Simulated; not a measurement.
Level of theory: frozen-core CCSD(T)/cc-pVTZ // CAM-B3LYP-D3(BJ)/def2-TZVP.

Input:
```yaml
crystal:
  periodic: [false, false, false]
  atoms:
    - { symbol: B, position_ang: [0.169636, -1.264523, 0.287754] }
    - { symbol: C, position_ang: [-1.079037, -0.741871, 0.110652] }
    - { symbol: C, position_ang: [-0.139663, 0.521836, -0.121837] }
    - { symbol: B, position_ang: [1.306613, -0.201344, 0.108732] }
    - { symbol: H, position_ang: [-2.149178, -0.753844, 0.060126] }
    - { symbol: H, position_ang: [-0.301806, 1.309413, 0.617839] }
    - { symbol: H, position_ang: [-0.215446, 0.922562, -1.135438] }
    - { symbol: H, position_ang: [2.408882, 0.207772, 0.072173] }
basis:
  gaussian: { orbitals: cc-pVTZ }
correlation:
  method: ccsd_t
```

Output:

```
WARN dft: RAYON_NUM_THREADS=2 ignored (pool sized by the plan → 2); use --threads N
Functional definition: HF
1002 factors; integrals over basis functions are off by at most 1.4e-3 eV
mean field evaluation 1: about -3461.4721 eV, gradient 3.3e1 eV
mean field evaluation 2: about -3461.4732 eV, gradient 3.3e1 eV
mean field evaluation 4: about -3464.7424 eV, gradient 4.4e0 eV
mean field evaluation 8: about -3464.8308 eV, gradient 2.2e-1 eV
mean field evaluation 16: about -3464.8210 eV, gradient 1.4e0 eV
mean field -3464.83146934 eV, -127.3302079512 hartree, gradient 4.8e-6 eV, S^2 0.000000; 0 other end points of the search recorded, 0 dependent functions left out; unrestricted orbitals would lower it
4 core orbitals not correlated
reference -3464.83146934 eV, -127.3302079512 hartree; 9, 9 occupied and 163, 163 virtual orbitals, 1002 factors
second order -14.14780930 eV of doubles, -0.00000000 eV of singles
cycle   1  -14.43401443 eV  change   -2.9e-1 eV  update   9.5e-2
cycle   2  -14.84576477 eV  change   -4.1e-1 eV  update   3.0e-2
cycle   3  -14.94132711 eV  change   -9.6e-2 eV  update   1.8e-2
cycle   4  -14.93264652 eV  change    8.7e-3 eV  update   5.9e-3
cycle   5  -14.93268605 eV  change   -4.0e-5 eV  update   3.9e-3
cycle   6  -14.93327002 eV  change   -5.8e-4 eV  update   1.7e-3
cycle   7  -14.93285457 eV  change    4.2e-4 eV  update   8.1e-4
cycle   8  -14.93303239 eV  change   -1.8e-4 eV  update   2.6e-4
cycle   9  -14.93307002 eV  change   -3.8e-5 eV  update   8.2e-5
cycle  10  -14.93303405 eV  change    3.6e-5 eV  update   2.6e-5
cycle  11  -14.93305865 eV  change   -2.5e-5 eV  update   1.0e-5
cycle  12  -14.93306202 eV  change   -3.4e-6 eV  update   3.5e-6
perturbative correction -0.78802213 eV, -0.0289592790 hartree
Total energy: -3480.55255349 eV, -127.9079471376 hartree
```

Cost: very roughly 70 core-seconds.
